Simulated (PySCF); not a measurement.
Match the calculated data to a structure.

All candidates are C4H14BN.

- 13C NMR: chemical shifts (computed TMS as zero) by class: 63.1 (1 C), 53.4 (2 C), 12.8 (1 C) ppm [GIAO KT2/pcSseg-1]
- Rotational structure: rotational constants A, B, C: 4.392, 2.635, 2.576 GHz [PBE0-D3(BJ)/def2-SVP]
- UV, strongest line: among the 10 lowest singlet transitions: S2 at 7.81 eV (159 nm, f = 0.073) [TDDFT wB97X-D/def2-SVPD]
- Triplet: lowest triplet excitation (Tamm–Dancoff): 7.66 eV [TDA wB97X-D/def2-SVPD]
- Dipole: 4.91 D [wB97X-D/def2-SVPD]
- NMR, other nuclei: isotropic shieldings of nuclei other than C and H, by class: 115 (1 B), 196 (1 N) ppm [GIAO KT2/pcSseg-1]
- XPS: B1s 193.3, C1s 290.9, C1s 291.9 (×2), C1s 291.9, N1s 406.7 eV [ΔSCF SCAN, pcX-2 on the ionised atom, pcseg-1 elsewhere, spin-free X2C]
- Couplings: largest of the computed one-bond spin–spin couplings (means over like bonds): 13C–1H +145.7 (×6), 13C–1H +142.2 (×2), 13C–1H +134.9 (×3), 11B–1H +111.1 (×3), 13C–13C +40.1, 15N–13C -6.1 (×2), 15N–13C -5.0, 15N–11B -4.4 Hz [B3LYP/pcJ-1, spin–dipole term left out for some pairs]
- 1H NMR: chemical shifts (computed TMS as zero) by class: 2.46 (2 H), 2.45 (6 H), 2.15 (3 H), 1.41 (3 H) ppm [GIAO KT2/pcSseg-1]

Gas-phase values; electronic properties from PySCF, density fitting. Levels stand in brackets. The structure is a single PBE0-D3(BJ)/def2-SVP conformer in the gas phase; no vibrational or solvent corrections. NMR classes are plain means over equivalent atoms (diastereotopic ones count apart unless rotation or inversion swaps them), as if these changed places fast.

Question: Which candidate is it?
A. `[BH3-][N@H+](C)CCC`
B. `[BH3-][N@H+](C)C(C)C`
C. `[H]B([H])([H])<-NC(C)(C)C`
D. `CN->B(C)(C)C`
E. `[H]B([H])([H])<-N(C)(C)CC`

Answer: E. It is `[H]B([H])([H])<-N(C)(C)CC`. 4 carbons fall into 3 classes; from least to most shielded: carbon bonded to C, N and 2 H (63.1 ppm), carbon bonded to N and 3 H (53.4 ppm, 2 C, up to 8.2 ppm apart in this geometry), carbon bonded to C and 3 H (12.8 ppm). Hydrogen classes from least to most shielded: 2 H on a carbon bonded to C, N and 2 H (2.46 ppm, a mean of values up to 0.5 ppm apart in this geometry), 6 H on 2 like atoms (carbon bonded to N and 3 H) (2.45 ppm, a mean of values up to 1.5 ppm apart in this geometry), 3 H on a boron bonded to N and 3 H (2.15 ppm), 3 H on a carbon bonded to C and 3 H (1.41 ppm, a mean of values up to 1.4 ppm apart in this geometry). The other shieldings belong to: 115 ppm, boron bonded to N and 3 H; 196 ppm, nitrogen bonded to B and 3 C. The couplings run between: +145.7 Hz, carbon bonded to N and 3 H and its hydrogen (with 5 like pairs); +142.2 Hz, carbon bonded to C, N and 2 H and its hydrogen (with 1 like pair); +134.9 Hz, carbon bonded to C and 3 H and its hydrogen (with 2 like pairs); +111.1 Hz, boron bonded to N and 3 H and its hydrogen (with 2 like pairs); +40.1 Hz, carbon bonded to C, N and 2 H and carbon bonded to C and 3 H; -6.1 Hz, nitrogen bonded to B and 3 C and carbon bonded to N and 3 H (with 1 like pair); -5.0 Hz, nitrogen bonded to B and 3 C and carbon bonded to C, N and 2 H; -4.4 Hz, nitrogen bonded to B and 3 C and boron bonded to N and 3 H. The core levels belong to: B1s 193.3 eV, boron bonded to N and 3 H; C1s 290.9 eV, carbon bonded to C and 3 H; C1s 291.9 eV, carbon bonded to N and 3 H; C1s 291.9 eV, carbon bonded to C, N and 2 H; N1s 406.7 eV, nitrogen bonded to B and 3 C. One atom of each topological class was ionised and stands for its class. The optimised geometry has point group C1 and is an asymmetric top.

The others, at the same levels:
- `[BH3-][N@H+](C)C(C)C` fails: its computed core binding energies are B1s 193.4, C1s 290.9, C1s 291.2, C1s 292.0, C1s 292.0, N1s 406.8 eV and smallest rotational constant is 2.303 GHz (against 2.576 GHz).
- `[BH3-][N@H+](C)CCC` fails: its computed core binding energies are B1s 193.4, C1s 291.2, C1s 291.3, C1s 291.9, C1s 292.1, N1s 406.9 eV, rotational constant A is 6.727 GHz (against 4.392 GHz) and smallest rotational constant is 1.505 GHz (against 2.576 GHz).
- `[H]B([H])([H])<-NC(C)(C)C` fails: it has 2 carbon classes against 3; its computed 13C shifts are 53.9 (1 C), 29.5 (3 C) ppm, core binding energies are B1s 193.4, C1s 291.2 (×3), C1s 292.2, N1s 406.9 eV and 1H shifts are 2.74 (2 H), 2.06 (3 H), 1.26 (9 H) ppm.
- `CN->B(C)(C)C` fails: it has 2 carbon classes against 3; its computed 13C shifts are 27.8 (1 C), 8.4 (3 C) ppm, core binding energies are B1s 193.7, C1s 288.9 (×3), C1s 292.4, N1s 407.2 eV and 1H shifts are 2.39 (3 H), 1.96 (2 H), -0.32 (9 H) ppm.

Each candidate is one conformer, not necessarily the lowest. The conformers computed, where there is a choice (atom-mapped SMILES and torsion angles):
- `[BH3-:1][N@H+:2]([CH3:3])[CH:4]([CH3:5])[CH3:6]`: B1–N2–C4–C5 73°
- `[BH3-:1][N@H+:2]([CH3:3])[CH2:4][CH2:5][CH3:6]`: B1–N2–C4–C5 -169°, N2–C4–C5–C6 175°

Cost: 13 timed runs behind this (inputs of 20 atoms) took 45 s to 4.6 min of wall time each (median 89 s), on one thread of various AMD EPYC, Arm Neoverse and Intel Xeon processors. Among them: PBE0-D3(BJ)/def2-SVP geometry optimisation (3 runs), 49 s to 4.6 min each; KT2/pcSseg-1 NMR shielding (3 runs), 45 to 89 s each; TDDFT wB97X-D/def2-SVPD, 1.9 min; B3LYP/pcJ-1 indirect spin-spin coupling, 2.5 min. This isn't a like-for-like benchmark. The hosts were shared with other jobs.
